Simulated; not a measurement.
Stepwise reaction of `B[Se]C` with hydrogen fluoride, as a gas-phase model of exchange steps in deposition or etching. ΔE in kJ/mol; ΔG adds harmonic PBE0-D4 terms to CCSD(T)/CBS, at 1 bar.

Program: an electronic-structure code. Geometries: PBE0-D4/def2-TZVP. ΔE: electronic, gas phase. CCSD(T)/CBS adds triple-zeta CCSD(T) − MP2 to the extrapolated MP2 energy (def2 sets, frozen cores). This one scheme is used for every species. DFT in def2-TZVPP. B3LYP here is the variant with VWN-RPA as its local correlation; programs differ in this. For Se outer-core shells are correlated without core-valence functions, which leaves a few kJ/mol of doubt a bond. Scalar relativity is left out up to krypton. One conformer a species, not always the lowest.

```csv
step,reaction,PBE-D4,B3LYP-D4,ωB97M-V,CCSD(T)/CBS,ΔG(400 K)
1,`B[Se]C` + H–F → `C[Se]BF` + H₂,-104.0,-107.0,-106.3,-96.8,-98.8
```

**Question.** Give the row of step 2, `C[Se]BF` + H–F → `C[Se]B(F)F` + H₂. (An estimate is asked.)

**Answer.** Computed: 
```json
{"step": "2", "reaction": "`C[Se]BF` + H–F → `C[Se]B(F)F` + H₂", "PBE-D4": "-119.8", "B3LYP-D4": "-125.0", "ωB97M-V": "-125.7", "CCSD(T)/CBS": "-116.6", "ΔG(400 K)": "-119.6"}
```

**Question.** By hand: ΔE of the 2 steps together at CCSD(T)/CBS.

**Answer.** (-96.8) + (-116.6) = -213.4 kJ/mol, or -106.7 kJ/mol a step.

In ΔE each step is lower than the one before. All are downhill at CCSD(T)/CBS. ΔG lies between -119.6 and -98.8 kJ/mol a step. PBE-D4 differs from CCSD(T)/CBS by -7.2 to -3.2 kJ/mol a step. Isolated molecules leave out the surface, adducts and barriers. Largest T1 diagnostic: 0.013.

Wall-clock times of runs on species here (2 to 8 atoms): PBE-D4/def2-TZVPP single point (5 runs), 0.1 to 3 s each; B3LYP-D4/def2-TZVPP single point (5 runs), 0.1 to 4.5 s each; wB97M-V/def2-TZVPP single point (5 runs), 0.15 to 13 s each; PBE0-D4/def2-TZVP vibrational analysis (5 runs), 0.15 s to 3.3 min each. They ran on 2 to 4 threads of Arm Neoverse V1 (where recorded). Some hosts were shared, and the program was a development build.
